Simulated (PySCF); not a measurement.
## UHF on Fm⁸²⁺ (fermium, charge +82)

Configuration: [Ar], closed-shell 1S. Computed with PySCF 2.14 in an even-tempered Gaussian basis (16 s from 31 bohr⁻², ratio 2.5; 13 p from 40 bohr⁻², ratio 2.5; 4 d from 160 bohr⁻², ratio 2.7; 4 f from 240 bohr⁻², ratio 2.7), with the spin-free X2C one-electron Hamiltonian (Gaussian nucleus).

```
Total energy             : -25978.645674 hartree
One-electron energy      : -27964.9946 hartree
Hartree (Coulomb) energy : 2267.8297 hartree
Exchange energy          : -281.4808 hartree
⟨S²⟩                     : 0.0000
⟨L²⟩                     : 0.000
Sum of ⟨r⟩               : 1.401 bohr
Sum of ⟨r²⟩              : 0.1685 bohr²
```

| shell | electrons | mean orbital energy (eV) | rms radius, mean of both spins (bohr) |
| --- | --- | --- | --- |
| 1s | 2 | -150502.5 | 0.0133 |
| 2s | 2 | -35197.1 | 0.0538 |
| 2p | 6 | -30001.5 | 0.0517 |
| 3s | 2 | -13809.2 | 0.132 |
| 3p | 6 | -12306.2 | 0.136 |

Spin-orbit coupling, which splits the p, d and f shells strongly at this Z, is absent.

Densities and radii are taken from the X2C orbitals without a picture-change correction, which distorts them close to the nucleus.

Spin-orbit constants ζ (cm⁻¹) from the X2C one-electron operator on these orbitals: bare nucleus, nucleus screened by l(l+1)(2l+1)/3 electrons, and screened by the Breit-Pauli mean field of the electrons.

```json
{"shell": "2p", "bare": "27290000", "screened nucleus": "26750000", "mean field": "26620000"}
{"shell": "3p", "bare": "7362000", "screened nucleus": "7215000", "mean field": "7194000"}
```
